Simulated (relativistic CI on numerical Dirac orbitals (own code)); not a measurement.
## Electric-dipole transitions in Mc⁴⁺

Computed by Dirac-Coulomb-Breit CI, KLI orbitals optimised for each configuration, model QED (radiative potential, 1s self-energy scaled to tabulated hydrogen-like ionisation energies up to Z = 110 and extrapolated), valence Slater integrals scaled by 0.85, P86 correlation energy added to each configuration (own radial code, finite nucleus).

Configurations in the expansion (outside the closed core [Rn] 5f14): 6d10 7s, 6d9 7s2, 6d10 7p, 6d10 7d, 6d9 7s 7p, 6d9 7s 6f, 6d10 7f, 6d10 8s, 6d10 6f, 6d10 8p. Double excitations out of closed p, d and f shells are left out; levels of such configurations are missing from the list, as are those of other unlisted configurations, and high levels can miss mixing partners.

```csv
λ vac (Å),Lower,Upper,A (s⁻¹),E lower (cm⁻¹),E upper (cm⁻¹)
254.53,6d10 7s 2S_1/2 [1],6d9 7s 6f 2P°_1/2 [76],4.07e+11,0,392881
254.88,6d10 7s 2S_1/2 [1],6d9 7s 6f 2P°_3/2 [75],4.07e+11,0,392336
296.86,6d10 7s 2S_1/2 [1],6d9 7s 6f 2D°_3/2 [58],3.65e+10,0,336862
300.07,6d10 7s 2S_1/2 [1],6d9 7s 6f 4D°_1/2 [57],4.35e+10,0,333253
460.99,6d10 7s 2S_1/2 [1],6d9 7s 7p 2P°_3/2 [20],9.37e+09,0,216925
481.97,6d10 7s 2S_1/2 [1],6d9 7s 7p 2P°_1/2 [18],1.13e+10,0,207482
489.54,6d10 7s 2S_1/2 [1],6d9 7s 7p 2P°_3/2 [17],5.54e+09,0,204272
549.12,6d9 7s2 2D_3/2 [3],6d9 7s 7p 2D°_3/2 [29],2.20e+10,77516,259626
553.41,6d9 7s2 2D_5/2 [2],6d9 7s 7p 2D°_5/2 [21],2.00e+10,39952,220651
562.50,6d9 7s2 2D_3/2 [3],6d9 7s 7p 2F°_5/2 [27],1.76e+10,77516,255295
565.06,6d9 7s2 2D_5/2 [2],6d9 7s 7p 2P°_3/2 [20],1.84e+10,39952,216925
565.42,6d9 7s2 2D_3/2 [3],6d9 7s 7p 2P°_1/2 [26],1.94e+10,77516,254375
568.97,6d9 7s2 2D_5/2 [2],6d9 7s 7p 2F°_7/2 [19],1.86e+10,39952,215708
570.98,6d10 7s 2S_1/2 [1],6d9 7s 7p 2P°_3/2 [13],5.82e+09,0,175138
581.90,6d10 7p 2P°_1/2 [4],6d10 7d 2D_3/2 [30],1.08e+10,93746,265599
593.88,6d10 7s 2S_1/2 [1],6d10 7p 2P°_3/2 [10],2.75e+09,0,168386
970.22,6d10 7p 2P°_3/2 [10],6d10 7d 2D_5/2 [31],4.81e+09,168386,271455
1083.0,6d9 7s2 2D_3/2 [3],6d9 7s 7p 2F°_5/2 [11],8.37e+08,77516,169851
1131.3,6d9 7s2 2D_5/2 [2],6d9 7s 7p 4F°_7/2 [6],7.71e+08,39952,128350
1193.7,6d10 7d 2D_5/2 [31],6d10 7f 2F°_7/2 [63],2.22e+09,271455,355225
```

Terms are leading LS components. Brackets give the number of a level in order of energy, since labels repeat. The list gives strong lines, with weight on those to low levels, without lines whose two gauges differ by over a factor of 2.5. Levels whose partners in the same complex of configurations lie outside the list can be far off, and so can their lines. Rates are taken at the computed energies, electric ones in the length gauge.

At this charge configurations can still be misplaced by up to about 7 % of their energy. Levels and lines within the n = 5 or 6 shells can be off by up to 10 % or somewhat more, and those that change n by about 2 %, since core polarisation is missing.

LS names give the leading component of a level, which can be under half, so a name can repeat, a term be missing and a line seem to break the LS rules.

The calculation behind this needed 1.1 s of wall time on one thread of Intel Xeon 6975P-C (Granite Rapids). The host was shared with other jobs.
